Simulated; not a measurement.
The multiplicity was assumed; other spin states weren't computed. The geometry has Th symmetry (within 0.05 Å) and had no frequency check at the DFT level, so a distortion to lower symmetry isn't ruled out.

(CF3GeO1.5)8 cube (charge 0, multiplicity 1)

The numbers are results of PBE0-D3(BJ)/def2-SVP // PBE-D3(BJ)/def2-SVP, not measurements.

- HOMO: -9.95 eV
- dipole moment: 0.00 D
- LUMO: -2.32 eV
- HOMO–LUMO gap: 7.63 eV
- total energy: -20210.1338 Ha

```xyz
52

Ge     2.3211     0.0000     1.6411
Ge     0.0000     2.3207     1.6413
Ge    -2.3214    -0.0001     1.6414
Ge    -0.0002    -2.3211     1.6411
Ge     2.3209     0.0001    -1.6411
Ge     0.0000     2.3210    -1.6411
Ge    -2.3211     0.0002    -1.6410
Ge     0.0000    -2.3209    -1.6411
O      1.1478     1.1476     2.3235
O      1.6426    -1.6428     1.6226
O      2.7905     0.4955     0.0000
O     -1.6429     1.6426     1.6234
O      0.4953     2.7901     0.0001
O     -1.1479    -1.1479     2.3232
O     -2.7910    -0.4948     0.0001
O     -0.4954    -2.7907    -0.0001
O      1.1472     1.1473    -2.3233
O      1.6429    -1.6428    -1.6226
O     -1.6430     1.6431    -1.6228
O     -1.1477    -1.1474    -2.3230
C      3.9560    -0.0005     2.7969
F      4.5354     1.2166     2.7894
F      4.8486    -0.9042     2.3456
F      3.6318    -0.3142     4.0673
C     -0.0001     3.9559     2.7970
F      1.2196     4.5293     2.7976
F     -0.3238     3.6336     4.0650
F     -0.8961     4.8529     2.3398
C     -3.9560    -0.0002     2.7976
F     -3.6319     0.3155     4.0674
F     -4.5339    -1.2181     2.7918
F     -4.8499     0.9017     2.3454
C      0.0002    -3.9558     2.7973
F      0.3233    -3.6329     4.0653
F      0.8968    -4.8525     2.3408
F     -1.2192    -4.5298     2.7978
C      3.9557     0.0003    -2.7974
F      3.6327    -0.3217    -4.0656
F      4.8523    -0.8968    -2.3416
F      4.5299     1.2196    -2.7968
C      0.0003     3.9557    -2.7971
F     -0.3135     3.6314    -4.0674
F      1.2176     4.5347    -2.7896
F     -0.9031     4.8489    -2.3461
C     -3.9559     0.0001    -2.7973
F     -4.8528     0.8965    -2.3409
F     -4.5296    -1.2194    -2.7976
F     -3.6330     0.3231    -4.0653
C      0.0002    -3.9555    -2.7973
F      0.9037    -4.8484    -2.3461
F      0.3141    -3.6310    -4.0675
F     -1.2170    -4.5348    -2.7901
```
Charge 0, spin multiplicity 1.
